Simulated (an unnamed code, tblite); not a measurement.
Species of one formula, C₁₂H₂₄Br₃O₃Sc (singlet), each relaxed with r2SCAN-D4/def2-SVP in the unnamed code.

The xTB rows come from tblite. Correlated methods freeze 47 core orbitals; core or outer-core shells of Br, Sc are correlated, in sets that lack core-valence functions. Single mean-field runs in def2-SVP, def2-TZVP are fitted with def2-universal-jkfit.

Other spin states weren't relaxed.

A: fac-ScBr3(THF)3 (C12H24Br3O3Sc)

| atom | x (Å) | y (Å) | z (Å) |
| --- | --- | --- | --- |
| Br1 | 1.2657 | 3.1295 | 1.4481 |
| Br2 | -2.4623 | 1.8892 | 1.9662 |
| Br3 | 0.5307 | -0.0929 | 3.6367 |
| C4 | -2.0271 | -0.8616 | -0.4719 |
| C5 | -2.9722 | -2.0410 | -0.3251 |
| C6 | -3.3218 | -1.9582 | 1.1601 |
| C7 | -1.9817 | -1.6156 | 1.7857 |
| C8 | 1.4730 | -1.6510 | 0.4040 |
| C9 | 2.9085 | -2.1331 | 0.2894 |
| C10 | 3.6089 | -1.2224 | 1.2968 |
| C11 | 2.9378 | 0.1146 | 1.0391 |
| C12 | 0.7205 | 1.2742 | -1.7085 |
| C13 | 0.3417 | 2.1110 | -2.9181 |
| C14 | -0.3064 | 3.3227 | -2.2499 |
| C15 | -1.1137 | 2.6801 | -1.1364 |
| O16 | -1.2816 | -0.8262 | 0.7706 |
| O17 | 1.5774 | -0.2210 | 0.6149 |
| O18 | -0.3538 | 1.4868 | -0.7592 |
| Sc19 | -0.1364 | 1.0164 | 1.4557 |
| H20 | -1.3080 | -0.9509 | -1.3005 |
| H21 | -2.5781 | 0.0897 | -0.5703 |
| H22 | -3.8447 | -1.9587 | -0.9907 |
| H23 | -2.4530 | -2.9886 | -0.5526 |
| H24 | -4.0343 | -1.1353 | 1.3383 |
| H25 | -3.7486 | -2.8859 | 1.5700 |
| H26 | -2.0547 | -1.0092 | 2.6987 |
| H27 | -1.3647 | -2.5076 | 1.9936 |
| H28 | 0.8592 | -1.8211 | -0.4939 |
| H29 | 0.9656 | -2.0922 | 1.2794 |
| H30 | 3.0055 | -3.2050 | 0.5191 |
| H31 | 3.2982 | -1.9620 | -0.7294 |
| H32 | 3.3900 | -1.5536 | 2.3260 |
| H33 | 4.7008 | -1.1729 | 1.1696 |
| H34 | 2.8689 | 0.7602 | 1.9250 |
| H35 | 3.4102 | 0.6799 | 0.2165 |
| H36 | 0.7959 | 0.1936 | -1.9042 |
| H37 | 1.6605 | 1.6266 | -1.2498 |
| H38 | 1.2152 | 2.3619 | -3.5387 |
| H39 | -0.3884 | 1.5760 | -3.5505 |
| H40 | 0.4678 | 3.9772 | -1.8150 |
| H41 | -0.9329 | 3.9231 | -2.9265 |
| H42 | -1.2260 | 3.3091 | -0.2429 |
| H43 | -2.1118 | 2.3444 | -1.4691 |

B: mer-ScBr3(THF)3 (C₁₂H₂₄Br₃O₃Sc)

```xyz
43

Br    1.894   -0.576    1.863
Br   -0.334    0.660   -2.612
Br    3.289    0.193   -1.579
C    -2.212   -0.614   -0.127
C    -3.199   -0.776    1.016
C    -2.846    0.423    1.897
C    -1.328    0.417    1.830
C     0.059    3.170   -0.303
C     0.481    4.418    0.453
C     1.996    4.226    0.549
C     2.108    2.745    0.862
C     0.554   -3.133    0.003
C     0.332   -4.366   -0.856
C     1.190   -4.049   -2.082
C     0.901   -2.575   -2.300
O    -1.021   -0.059    0.492
O     0.984    2.142    0.147
O     0.697   -2.046   -0.952
Sc    1.021    0.058   -0.489
H    -1.925   -1.549   -0.632
H    -2.561    0.093   -0.897
H    -4.242   -0.778    0.668
H    -3.017   -1.718    1.562
H    -3.255    1.351    1.462
H    -3.216    0.338    2.930
H    -0.853    1.402    1.956
H    -0.869   -0.277    2.554
H    -0.963    2.820   -0.092
H     0.170    3.273   -1.395
H     0.185    5.339   -0.073
H     0.031    4.439    1.460
H     2.474    4.449   -0.420
H     2.473    4.850    1.320
H     3.027    2.261    0.500
H     1.980    2.518    1.934
H    -0.276   -2.879    0.680
H     1.480   -3.188    0.598
H     0.628   -5.290   -0.336
H    -0.730   -4.458   -1.143
H     2.259   -4.200   -1.852
H     0.940   -4.656   -2.965
H     1.721   -2.003   -2.759
H    -0.025   -2.395   -2.871
```

Question: Estimate their order by electronic energy at ωB97M-V/def2-TZVP, counted from the lowest.

Answer: B (0.0) < A (11.9), in kJ/mol.

Question: Do the other levels pick the same lowest one?

Answer: Not GFN1-xTB. Energies above each level's lowest (kJ/mol):

```tsv
level	A	B
GFN1-xTB	0.0	14.0
GFN2-xTB	23.1	0.0
HF/STO-3G	42.2	0.0
HF/def2-SVP	31.9	0.0
PBE-D4/def2-SVP	7.5	0.0
PBE-D4/def2-TZVP	12.2	0.0
r2SCAN-D4/def2-TZVP	11.6	0.0
PBE0-D4/def2-SVP	11.3	0.0
PBE0-D4/def2-TZVP	14.9	0.0
ωB97M-V/def2-TZVP	11.9	0.0
MP2/def2-SVP	9.0	0.0
```
Point groups (tolerance 0.1 Å): A C3, B not assigned. A and B have the same bonds, so they are conformers or stereoisomers.

Timing: runs behind this (inputs of 43 atoms), wall time on AMD EPYC 7R13, plus one NVIDIA H100 GPU. Of these: PBE-D4/def2-SVP single point in the unnamed code (2 runs), 2.9 to 3.4 s each on one NVIDIA H100 GPU, with 4 threads; MP2/def2-SVP single point in the unnamed code (2 runs), 3.8 to 4.6 s each on one NVIDIA H100 GPU, with 4 threads; PBE0-D4/def2-TZVP single point in the unnamed code (2 runs), 4.4 to 4.6 s each on one NVIDIA H100 GPU, with 4 threads; PBE-D4/def2-TZVP single point in the unnamed code (2 runs), 4.8 to 4.9 s each on one NVIDIA H100 GPU, with 4 threads; wB97M-V/def2-TZVP single point in the unnamed code (2 runs), 8.1 to 9.1 s each on one NVIDIA H100 GPU, with 4 threads. The hosts and some GPUs were shared, so the times are rough. The unnamed code was a development build.
